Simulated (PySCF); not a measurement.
Compound: Ga(CO)Et3, C₇H₁₅GaO.
SMILES: `C[CH2][Ga](<-[C-]#[O+])([CH2]C)[CH2]C`

The closed-shell ground state was solved at several levels (PySCF, density fitting, gas phase). The structure is a single PBE0-D3(BJ)/def2-SVP conformer in the gas phase; no vibrational or solvent corrections. Relativistic effects, spin–orbit coupling among them, are left out although an element past zinc is present.

| level | basis functions | HOMO (eV) | LUMO (eV) | gap (eV) | dipole (D) |
| --- | --- | --- | --- | --- | --- |
| PBE/pcJ-1 (pcSseg-1 on Ga) | 407 | -5.60 | -2.76 | 2.84 | 0.89 |
| PBE0/def2-SVPD | 321 | -6.73 | -1.77 | 4.96 | 1.01 |
| B3LYP/pcSseg-1 (pcSseg-2 on Ga) | 274 | -6.51 | -1.97 | 4.54 | 0.97 |
| PBE/pcSseg-1 (pcSseg-2 on Ga) | 274 | -5.56 | -2.75 | 2.81 | 0.91 |

(1) Estimate the row for PBE0/pcSseg-1 (pcSseg-2 on Ga), a basis of 274 functions; the other rows only guide the guess.

(2) Over all these levels, which gives the widest orbital gap and which the narrowest?

(3) In the pcSseg-1 (pcSseg-2 on Ga) basis, how does the gap go with the fixed share of exact exchange?

(4) How far do the dipole and the HOMO energy spread over the levels?

Answers

(1) HOMO -6.72 eV, LUMO -1.70 eV, gap 5.02 eV, dipole 1.00 D.

(2) PBE0/pcSseg-1 (pcSseg-2 on Ga) (global hybrid, 25 % exact exchange) has the widest, 5.02 eV, and PBE/pcSseg-1 (pcSseg-2 on Ga) (GGA) the narrowest, 2.81 eV. The two share the basis. From the narrowest to the widest the HOMO moves by -1.16 eV and the LUMO by +1.05 eV.

(3) PBE (0 %) 2.81 eV; B3LYP (20 %) 4.54 eV; PBE0 (25 %) 5.02 eV. Each rise in the share widens the gap here.

(4) The dipole runs from 0.89 to 1.01 D (mean 0.96 D) and the HOMO from -6.73 to -5.56 eV.

Wall times with 24 atoms in the input: B3LYP/pcSseg-1 Ga:pcSseg-2 NMR shielding, 53 s; PBE0/pcSseg-1 Ga:pcSseg-2 NMR shielding, 74 s; PBE/pcSseg-1 Ga:pcSseg-2 NMR shielding, 79 s; PBE/pcJ-1 Ga:pcSseg-1 indirect spin-spin coupling, 93 s; TDDFT PBE0/def2-SVPD, 1.8 min. They ran on 2 threads of Intel Xeon Platinum 8259CL. Each time covers all that its run computed. The hosts were shared with other jobs, which can slow a run.
